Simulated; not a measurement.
**Interaction energy ladder**

The pair of K⁺ (SMILES [K+], atom 1) and CS2 (SMILES S=C=S, atoms 2–4), both closed shells, in one local arrangement (a lower one may exist), relaxed at PBE0-D4/def2-TZVP:

```tsv
atom	x (Å)	y (Å)	z (Å)
K1	0.4716	0.3307	-2.7732
S2	1.0708	0.7781	1.2521
C3	-0.1567	-0.1099	0.9224
S4	-1.3858	-0.9989	0.5987
```

Program: an electronic-structure code. Basis: def2-TZVPPD, with def2-QZVPPD for the basis limit. Cores are frozen in the correlated methods. The outer core shell of Li, Na, Mg and K is correlated. The def2 sets are not built for correlating such inner shells, so the correlated values are less sure here. B3LYP uses VWN-RPA correlation. Extrapolation: Hartree–Fock as exp(−7.88 √X), correlation as X^−2.97. Interaction energies count from these two fragments, frozen as in the pair, with the counterpoise correction; negative means bound.

What is the interaction energy by CCSD(T) at an estimated basis limit (MP2 extrapolated from triple and quadruple zeta, plus CCSD(T) − MP2 in triple zeta)? (An estimate is asked for; the value comes from the calculation.)

By the calculation: -22.4 kJ/mol. Hartree–Fock alone gives -17.8 kJ/mol at the basis limit. It counts from the two fragments frozen as in the pair.

The same quantity by other methods in triple zeta, and each one's difference from that estimate:
```tsv
method	E_int (kJ/mol)	difference
PBE-D4	-33.6	-11.3
revPBE-D4	-41.4	-19.0
BLYP-D4	-43.5	-21.2
r2SCAN-D4	-23.3	-0.9
B97M-V	-20.7	1.7
PBE0-D4	-31.9	-9.6
B3LYP-D4	-40.2	-17.8
HSE06-D4	-31.8	-9.5
wB97X-V	-21.4	0.9
wB97M-V	-22.2	0.2
B2PLYP	-19.6	2.8
HF	-17.3	5.0
MP2	-21.2	1.2
CCSD	-20.1	2.3
CCSD(T)	-20.4	2.0
```
Differences are method less estimate.

Which atoms make the shortest contact between the fragments?

K1 and C3, 3.77 Å apart.

Basis-set superposition shift (counterpoise-corrected less uncorrected): CCSD(T) 1.6; MP2 1.5; HF 0.2; PBE0-D4 0.3; wB97M-V 0.3 kJ/mol.

No T1 diagnostic of these runs exceeds 0.020.

For scale, one of the runs: CCSD(T)/def2-TZVPPD, 175 basis functions, launched by `dft run in.yaml --threads 2 --pin off --events-out ev --progress --plain --max-ram 5222MiB`. Hardware: 2 CPU threads of an Arm Neoverse V1, shared host. Wall time 34 s; peak host memory 1.5 GiB.
